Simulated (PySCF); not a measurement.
B(Cl)(NHMe)(OMe) (C2H7BClNO), SMILES CNB(Cl)OC.

Geometry optimised at B3LYP-D3(BJ)/def2-SVP. Other conformers were not sampled.

Two levels are set side by side: TDDFT-PBE/def2-SVPD (PySCF) and TDDFT-CAM-B3LYP/def2-SVPD (PySCF). Vertical, same geometry. The lowest singlet is HOMO→LUMO 100 % with PBE and HOMO→LUMO 89 % with the other functional; states are paired by order. Differences are taken from unrounded values.

```tsv
quantity	TDDFT-CAM-B3LYP
lowest singlet excitation (eV)	6.58
lowest triplet excitation (TDA) (eV)	6.40
first bright state (f over 0.05) (eV)	8.06
its oscillator strength	0.09
```

Q: What does TDDFT-PBE give, and how far is it from TDDFT-CAM-B3LYP? (An estimate is asked for; the answer gives what the named calculation found.)

A: 
| quantity | TDDFT-PBE | TDDFT-PBE minus TDDFT-CAM-B3LYP |
|---|---|---|
| lowest singlet excitation (eV) | 5.69 | -0.89 |
| lowest triplet excitation (TDA) (eV) | 5.57 | -0.84 |
| first bright state (f over 0.05) (eV) | 7.22 | -0.84 |
| its oscillator strength | 0.14 | 0.05 |

Functionals without exact exchange tend to place singlet excitations lower, as here. Differences between two approximate levels are no errors against the true value.

Rough cost on one machine, each run with all the roots and properties that it gave: TDDFT-CAM-B3LYP against TDDFT-PBE about 10 times.
